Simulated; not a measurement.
Reactions of CH₄F₂SSn, SMILES `[CH3][Sn]([F])([F])[SH]`.

Calculated with an electronic-structure code (gas phase, PBE0-D4/def2-TZVP geometries, no zero-point term in ΔE). CBS: MP2 limit from def2 TZ/QZ plus the TZ coupled-cluster correction, frozen cores. This one scheme is used for every species, atoms too. Open shells (•) are unrestricted, without spin–orbit coupling. Spin–orbit coupling would lower the free atoms: a little for C, F, S; strongly for Sn. def2 core potentials past Kr. Bonds to Br, I, Sn are less sure, by a few kJ/mol each and by 10 to 20 or more in all where they break to atoms, as the def2 sets lack core-valence functions. Scalar relativity is left out up to krypton. One conformer a species, not always the lowest.

```json
{"reaction": "`[CH3][Sn]([F])([F])[SH]` + CH₃OH → `C[O][Sn]([CH3])([F])[SH]` + H–F", "CCSD(T)/CBS(def2) (kJ/mol)": "26"}
{"reaction": "`[CH3][Sn]([F])([F])[SH]` → F₂ + `[CH3][Sn][SH]`", "CCSD(T)/CBS(def2) (kJ/mol)": "703"}
{"reaction": "`[CH3][Sn]([F])([F])[SH]` + HI → `[CH3][Sn]([F])([F])[I]` + H₂S", "CCSD(T)/CBS(def2) (kJ/mol)": "-50"}
{"reaction": "`[CH3][Sn]([F])([F])[SH]` → `C[S][SnH]([F])[F]`", "CCSD(T)/CBS(def2) (kJ/mol)": "60"}
{"reaction": "`[CH3][Sn]([F])([F])[SH]` + HBr → `[CH3][Sn]([F])([F])[Br]` + H₂S", "CCSD(T)/CBS(def2) (kJ/mol)": "-40"}
{"reaction": "`[CH3][Sn]([F])([F])[SH]` + `C=C(F)F` → `[F][Sn]([F])([F])[SH]` + `C=C(C)F`", "CCSD(T)/CBS(def2) (kJ/mol)": "?"}
{"reaction": "`[CH3][Sn]([F])([F])[SH]` → C• + 2 F• + 4 H• + S• + Sn•", "CCSD(T)/CBS(def2) (kJ/mol)": "?"}
{"reaction": "`[CH3][Sn]([F])([F])[SH]` + H–F → `[F][Sn]([F])([F])[SH]` + CH₄", "CCSD(T)/CBS(def2) (kJ/mol)": "-39"}
{"reaction": "`[CH3][Sn]([F])([F])[SH]` + H₂S → `[F][Sn]([F])([SH])[SH]` + CH₄", "CCSD(T)/CBS(def2) (kJ/mol)": "-62"}
{"reaction": "`[CH3][Sn]([F])([F])[SH]` + `O[SiH](F)I` → `[CH3][Sn]([F])([F])[I]` + `O[SiH](F)S`", "CCSD(T)/CBS(def2) (kJ/mol)": "?"}
```

**Question.** Fill in the missing values. (Estimate.)

**Answer.** Computed: `[CH3][Sn]([F])([F])[SH]` + `C=C(F)F` → `[F][Sn]([F])([F])[SH]` + `C=C(C)F`: -80.0 kJ/mol; `[CH3][Sn]([F])([F])[SH]` → C• + 2 F• + 4 H• + S• + Sn•: +3089.5 kJ/mol; `[CH3][Sn]([F])([F])[SH]` + `O[SiH](F)I` → `[CH3][Sn]([F])([F])[I]` + `O[SiH](F)S`: -25.5 kJ/mol.

Largest T1 diagnostic: 0.015, for `[CH3][Sn][SH]`.

Wall-clock times of runs on species here (2 to 13 atoms): PBE0-D4/def2-TZVP relaxation (19 runs), 0.6 s to 3.1 min each on 2 to 4 threads, plus one NVIDIA H100 GPU for 2 of the runs; PBE0-D4/def2-TZVP vibrational analysis (18 runs), 1.2 s to 2.6 min each on 2 to 4 threads, plus one NVIDIA H100 GPU for one of the runs. They ran on various AMD EPYC and Arm Neoverse processors (where recorded). Some hosts and some GPUs were shared with other jobs. The program was a development build.
